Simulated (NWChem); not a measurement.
```csv
,SMILES,formula,geometry optimised at
A,[OH][ZrH2][OH],ZrH4O2,PBE0/def2-SVP
B,Fc1cscn1,C3H2FNS,PBE0/def2-SVP
C,[O]=[W](=[O])=[O],WO3,PBE0/def2-SVP
D,[OH][W]([CH3])(=[O])=[O],CH4O3W,PBE0/def2-SVP
```

Rank by dipole moment, lowest first, as NWChem gives it at MPW1K/def2-SVP; def2 core potentials past Kr. Flexible species stand in one conformer each, which need not be the lowest.

B (2.58 D), A (3.32 D), D (3.70 D), C (6.29 D)
